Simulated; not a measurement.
Problem. The mean radii <r> (bohr) of the occupied orbitals of an atom or ion are listed with their occupations. Calculated with a radial shooting solver on a logarithmic mesh with Libxc functionals: Dirac Kohn-Sham, relativistic LDA (MacDonald-Vosko exchange, VWN5 correlation), spin-unpolarised, spherical densities, finite nucleus; Fermi nuclear charge, rms radius of each element as measured or else 0.836 A^(1/3) + 0.57 fm.

orbital  occ.      <r>
1s1/2       2  0.01208
2s1/2       2  0.04975
2p1/2       2  0.03974
2p3/2       4  0.05106
3s1/2       2   0.1300
3p1/2       2   0.1214
3p3/2       4   0.1416
3d3/2       4   0.1214
3d5/2       6   0.1272
4s1/2       2   0.2802
4p1/2       2   0.2769
4p3/2       4   0.3156
4d3/2       4   0.3089
4d5/2       6   0.3199
4f5/2       6   0.3022
4f7/2       8   0.3075
5s1/2       2   0.5674
5p1/2       2   0.5834
5p3/2       4   0.6624
5d3/2       4   0.7180
5d5/2       6   0.7437
6s1/2       2    1.179
6p1/2       2    1.269
6p3/2       4    1.445
5f5/2       6   0.9348
5f7/2       1   0.9526

Name the element and its charge. Open shells, if any, fill j = l - 1/2 first.

Solution. Z = 100, fermium, charge +7: Fm7+ in [Rn] 5f7. The 1s radius gives Z: for a bare nucleus <r> = (2 gamma + 1)/(2Z) with gamma = sqrt(1 - (Z/c)^2), 0.01184 bohr for Z = 100, and screening makes it slightly larger (0.01208 here). The occupations add up to 93, and the charge is Z minus that.

The run behind this took 0.18 s on one thread (processor not recorded).
